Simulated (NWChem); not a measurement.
# C₅H₄O; SMILES C#CC1=CCO1

```xyz
10

C     -0.0482     2.6749     0.0000
C      0.0204     1.4638     0.0000
C      0.1074     0.0508     0.0000
C      1.0593    -0.9071     0.0000
C     -0.0746    -1.8880     0.0000
O     -1.0003    -0.7701     0.0000
H     -0.1096     3.7480     0.0000
H      2.1442    -0.9459     0.0000
H     -0.2093    -2.5038    -0.9040
H     -0.2093    -2.5038     0.9040
```
Atoms are numbered in this order, from 1.

Results from NWChem. Medium grid unless said otherwise, to which SCAN and Minnesota functionals are sensitive. Geometry: optimised at PBE0/def2-SVP. Total energies of different functionals are on different scales.

```tsv
level	energy (Ha)	highest occupied level (eV)	orbital gap (eV)	dipole (D)
PBE/def2-TZVP	-267.7954	?	3.67	1.20
B3LYP/def2-TZVP	-268.1223	-6.42	5.26	1.34
r2SCAN/def2-TZVP	-267.9655	-5.68	4.00	1.26
Hartree-Fock/def2-TZVP	-266.4833	-9.04	11.69	1.60
BLYP/def2-TZVP	-268.0381	-5.35	3.66	1.24
M06-2X/def2-TZVP	-268.0081	-7.85	7.75	1.41
```

Question: What belongs in the gaps?

Answer: 
- PBE/def2-TZVP, highest occupied level (eV): -5.50
